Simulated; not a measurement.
Input file for the program: R-wB97X-V/def2-TZVPPD on BFH2 (SMILES BF) with ghost functions, monomers drawn apart or pushed together. Files ending in .json are basis or fitting sets from the Basis Set Exchange.

Input:
```yaml
crystal:
  periodic: [false, false, false]
  atoms:
    - {symbol: B, position_ang: [-0.12648168, -0.37308079, 1.43733706]}
    - {symbol: F, position_ang: [0.93690420, 0.37918232, 0.92206819]}
    - {symbol: H, position_ang: [-1.22100995, 0.09350058, 1.20949699]}
    - {symbol: H, position_ang: [-0.02571032, -1.56617162, 1.25309006]}
basis:
  gaussian:
    orbitals: def2-TZVPPD.json
    ghost_atoms:
      - {symbol: N, position_ang: [0.00858196, -0.22562454, 3.33889628]}
      - {symbol: H, position_ang: [-0.04167218, 0.75779513, 3.59290235]}
      - {symbol: H, position_ang: [0.91579101, -0.58127507, 3.62976242]}
      - {symbol: H, position_ang: [-0.71573727, -0.72964576, 3.84247699]}
hamiltonian:
  xc: {name: wB97X-V}
scf: {lower_state_search: off}
```

The log:

```
WARN dft: RAYON_NUM_THREADS=1 ignored (pool sized by the plan → 1); use --threads N
Functional definition: wB97X-V
these checks for a lower state are left out or cut short: stability, starts, cluster_reference, orbital_swaps, neighbouring_geometries, increment
integrals: 0.10 GiB planned
813 factors; their error is unknown
integrals: 0.14 GiB planned
279 factors; integrals over basis functions are off by at most 2.5e-5 eV
mean field: 1.01 GiB planned
mean field evaluation 1: about -3425.0585 eV, gradient 2.8e1 eV
mean field evaluation 2: about -3424.7625 eV, gradient 3.5e1 eV
mean field evaluation 4: about -3426.2878 eV, gradient 2.5e-1 eV
mean field evaluation 8: about -3426.2893 eV, gradient 3.9e-2 eV
mean field evaluation 16: about -3426.2893 eV, gradient 3.3e-6 eV
mean field -3426.28929374 eV, -125.9138091228 hartree, gradient 3.3e-6 eV, S^2 0.000000; 0 other end points of the search recorded, 0 dependent functions left out
reference -3426.28929160 eV, -125.9138090442 hartree; 8, 8 occupied and 191, 191 virtual orbitals, 813 factors
Total energy: -3426.28929160 eV, -125.9138090442 hartree
Checks for a lower state left out: stability, starts, cluster_reference, orbital_swaps, neighbouring_geometries, increment
```

Self-consistency was reached.

Cost: very roughly 3 core-seconds.
